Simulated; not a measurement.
Reactions of CH4ClGa (`[CH3][GaH][Cl]`).

Program: an electronic-structure code. Geometries: PBE0-D4/def2-TZVP. ΔE: electronic, gas phase. CCSD(T)/CBS adds triple-zeta CCSD(T) − MP2 to the extrapolated MP2 energy (def2 sets, frozen cores). This one scheme is used for every species. Functionals use def2-TZVPP. For Ga, Ge, Se outer-core shells are correlated without core-valence functions, which leaves a few kJ/mol of doubt a bond. Scalar relativity is left out up to krypton. One conformer a species, not always the lowest. Close contacts that the SMILES don't draw, and that count in the energies: S···B 2.17 Å in `BC=S`.

```tsv
reaction	B2PLYP (kJ/mol)	CCSD(T)/CBS(def2) (kJ/mol)
`[CH3][GaH][Cl]` + `N=C[SiH3]` → `[CH3][GaH]/[N]=C\[SiH3]` + HCl	103	100
`[CH3][GaH][Cl]` + `N#CC[SeH]` → `N#[C][GaH][Cl]` + `CC[SeH]`	-23	-25
`[CH3][GaH][Cl]` + `O=C=NB(F)F` → `[CH3][GaH][N]=C=O` + `FB(F)Cl`	60	57
`[CH3][GaH][Cl]` + `CSC` → `[Cl][GaH2]` + `CCSC`	41	41
`[CH3][GaH][Cl]` + `BC=S` → `CBC=S` + `[Cl][GaH2]`	-4	0
`[CH3][GaH][Cl]` + `C[NH][GeH3]` → `C[N](C)[GeH3]` + `[Cl][GaH2]`	69	70
`[CH3][GaH][Cl]` + `BS` → `B[S][GaH][Cl]` + CH₄	-90	-90
`[CH3][GaH][Cl]` + `C=COCC` → `[CH3][GaH2]` + `C=C(Cl)OCC`	205	205
`[CH3][GaH][Cl]` + `C=CCC1BC1` → `C=C[CH2][GaH][Cl]` + `CC1BC1`	1	2
`[CH3][GaH][Cl]` + `N=C=O` → `[CH3][GaH][N]=C=O` + HCl	38	36
```

Largest T1 diagnostic: 0.021, for `BC=S`.

Wall times of runs on species here (2 to 15 atoms): PBE0-D4/def2-TZVPP single point (27 runs), 0.2 to 7 s each on 2 to 4 threads, plus one NVIDIA H100 GPU for 2 of the runs; PBE0-D4/def2-TZVP vibrational analysis (24 runs), 1.5 s to 4 min each on 2 to 4 threads. They ran on various AMD EPYC, Arm Neoverse and Intel Xeon processors (where recorded). Some hosts and some GPUs were shared, so the times are rough. The program was a development build.
